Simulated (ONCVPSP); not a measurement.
An all-electron radial function and its pseudo partner (Ra (Z = 88))

Columns: radius, all-electron u(r) and pseudo u(r) of the 6p shell (level -16.58 eV) of radium in the configuration [Xe] 4f14 5d10 6s2 6p6 7s2; PBE, scalar-relativistic, ONCV scheme, ONCVPSP 4.0.1.

```json
{"r (bohr)": "0.168", "all-electron": "-0.0526", "pseudo": "0.0164"}
{"r (bohr)": "0.335", "all-electron": "0.2252", "pseudo": "0.0636"}
{"r (bohr)": "0.503", "all-electron": "-0.2342", "pseudo": "0.1381"}
{"r (bohr)": "0.670", "all-electron": "-0.4190", "pseudo": "0.2324"}
{"r (bohr)": "0.838", "all-electron": "-0.2534", "pseudo": "0.3393"}
{"r (bohr)": "1.005", "all-electron": "0.0508", "pseudo": "0.4483"}
{"r (bohr)": "1.172", "all-electron": "0.3461", "pseudo": "0.5509"}
{"r (bohr)": "1.340", "all-electron": "0.5730", "pseudo": "0.6393"}
{"r (bohr)": "1.508", "all-electron": "0.7186", "pseudo": "0.7064"}
{"r (bohr)": "1.675", "all-electron": "0.7929", "pseudo": "0.7483"}
{"r (bohr)": "1.842", "all-electron": "0.8128", "pseudo": "0.7640"}
{"r (bohr)": "2.010", "all-electron": "0.7939", "pseudo": "0.7550"}
{"r (bohr)": "2.178", "all-electron": "0.7498", "pseudo": "0.7245"}
{"r (bohr)": "2.345", "all-electron": "0.6914", "pseudo": "0.6778"}
{"r (bohr)": "2.512", "all-electron": "0.6262", "pseudo": "0.6204"}
{"r (bohr)": "2.680", "all-electron": "0.5590", "pseudo": "0.5572"}
{"r (bohr)": "2.848", "all-electron": "0.4936", "pseudo": "0.4934"}
{"r (bohr)": "3.015", "all-electron": "0.4327", "pseudo": "0.4326"}
{"r (bohr)": "3.182", "all-electron": "0.3767", "pseudo": "0.3767"}
{"r (bohr)": "3.350", "all-electron": "0.3261", "pseudo": "0.3260"}
{"r (bohr)": "3.518", "all-electron": "0.2810", "pseudo": "0.2810"}
{"r (bohr)": "3.685", "all-electron": "0.2416", "pseudo": "0.2416"}
{"r (bohr)": "3.852", "all-electron": "0.2072", "pseudo": "0.2072"}
{"r (bohr)": "4.020", "all-electron": "0.1771", "pseudo": "0.1771"}
{"r (bohr)": "4.188", "all-electron": "0.1511", "pseudo": "0.1511"}
{"r (bohr)": "4.355", "all-electron": "0.1288", "pseudo": "0.1288"}
```

Problem. How many radial nodes do the two functions have?

Solution. The all-electron 6p function has n − l − 1 = 4 (the table is too coarse to show those close to the nucleus); the pseudo-wave has 0, since the states of the same l below it are removed with the core.

Problem. At about which radius was the pseudo-wave matched?

Solution. 3.10 bohr. The columns agree to 0.0005 from 2.85 bohr on; several derivatives are matched, so the curves merge somewhat inside the radius.

Problem. Where does each function peak?

Solution. Outermost all-electron maximum near 1.84 bohr, pseudo maximum near 1.84 bohr (to the table’s step).

Problem. Is the pseudo-wave norm-conserving?

Solution. Yes: the ONCV scheme keeps the norm inside the radius equal to the all-electron one, which fixes the energy derivative of the logarithmic derivative at the level.

Time and hardware: the ONCVPSP run behind this took 7.2 s on one thread (processor not recorded).
